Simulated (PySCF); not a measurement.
# Computed structure and properties of Tm(NC)3

System: Tm(NC)3 (singlet in the valence; each metal's 4f electrons, 12 of them, lie in its core potential, out of spins and levels); start: template (D3h). Method: PySCF 2.14.0, RKS PBE0, Tm lcecp-1-SVP with ECP58, N def2-SVP, C def2-SVP; non-relativistic Hamiltonian with scalar-relativistic core potentials where named; density fitting; no spin-orbit coupling.

Input of the relaxation:

```python
mol = gto.M(atom='''
Tm    -0.00000     0.00000    -0.00000
N      2.29707     0.00001    -0.00000
C      3.47712     0.00001    -0.00000
N     -1.14854     1.98932     0.00000
C     -1.73857     3.01127     0.00000
N     -1.14853    -1.98933    -0.00000
C     -1.73855    -3.01129    -0.00000''',
    basis={'Tm': 'lcecp-1-SVP', 'N': 'def2-SVP', 'C': 'def2-SVP'},
    ecp={'Tm': 'lcecp-1-SVP'},
    charge=0, spin=0)
mf = dft.RKS(mol, xc='PBE0')
mf.grids.atom_grid = (50, 194)  # f atoms: unpruned, at least (60, 302)
mf = mf.density_fit()  # fitting sets: Tm AutoAux, N def2-universal-JKFIT, C def2-universal-JKFIT
mf.conv_tol = 1e-08; mf.max_cycle = 55
mf.kernel(dm0)  # dm0: converged density of the start geometry
# quasi-Newton relaxation in Cartesian coordinates to a largest gradient under 0.00045 Eh/bohr, steps kept in the point group
```

Run from Python with OMP_NUM_THREADS=2; the lines above give its settings. Where DIIS fails, smearing, a level shift and second-order steps follow.
It took 24 s on 2 threads of Arm Neoverse V2, on a shared host, from the converged density of the start.

Course of the relaxation:

```csv
step,energy above end (eV),largest force component within the symmetry (eV/Å)
0,0.4010,2.452
1,0.1317,1.223
2,0.0061,0.289
3,0.0001,0.021
4,0.0000,0.003
```

Relaxed geometry (D3h):

```xyz
7

Tm    0.0000    0.0000    0.0000
N     2.1618    0.0000    0.0000
C     3.3488    0.0000    0.0000
N    -1.0809    1.8722    0.0000
C    -1.6744    2.9001    0.0000
N    -1.0809   -1.8722    0.0000
C    -1.6744   -2.9001    0.0000
```

```tsv
contact	Å
Tm1–N2 (NC)	2.162
Tm1–N4 (NC)	2.162
Tm1–N6 (NC)	2.162
```

On the finer grid (75, 302):

```yaml
HOMO: -8.82 eV
LUMO: -3.49 eV
Dipole_about_the_centre_of_mass: 0.00 D
Set_of_Mulliken_populations_of_Tm1_outside_the_core_potential: s 2.26, p 6.30, d 1.03, f 0.05
D3_BJ_dispersion_energy_not_in_the_energies: -0.165 eV
```

| atom | Mulliken (e) | Löwdin (e) | spin (e) |
| --- | --- | --- | --- |
| Tm1 | 1.37 | 0.85 | 0.00 |
| N2 | -0.36 | -0.24 | 0.00 |
| C3 | -0.10 | -0.04 | 0.00 |
| N4 | -0.36 | -0.24 | 0.00 |
| C5 | -0.10 | -0.04 | 0.00 |
| N6 | -0.36 | -0.24 | 0.00 |
| C7 | -0.10 | -0.04 | 0.00 |

The 4f levels lie in the core potential and are missing. Their spin isn't counted.

On the grid (50, 194), as all that follows. Harmonic modes: a minimum within the noise of the softest modes; lowest 21 cm⁻¹ (negative: unstable), highest 2157 cm⁻¹, zero-point energy 0.539 eV.

Taking off one NC (charge -1, singlet; the rest: singlet) in vacuum, both parts rigid, costs 9.21 eV; the small basis without counterpoise inflates it. Most of it is the attraction of opposite charges; other ways to part are cheaper, and one spin state was tried for the rest.

Rigid scan of NC along the line from its metal:

```tsv
distance to N2 (Å)	energy (eV)
1.86	1.040
1.96	0.399
2.06	0.086
2.16	0.000
2.26	0.066
2.36	0.232
2.56	0.729
2.86	1.602
3.26	2.671
3.76	3.684
```

One start shape was tried, so this needn't be the lowest isomer.

An lcecp potential fixes the number of 4f electrons, so in runs with it no electron can move into or out of that shell.
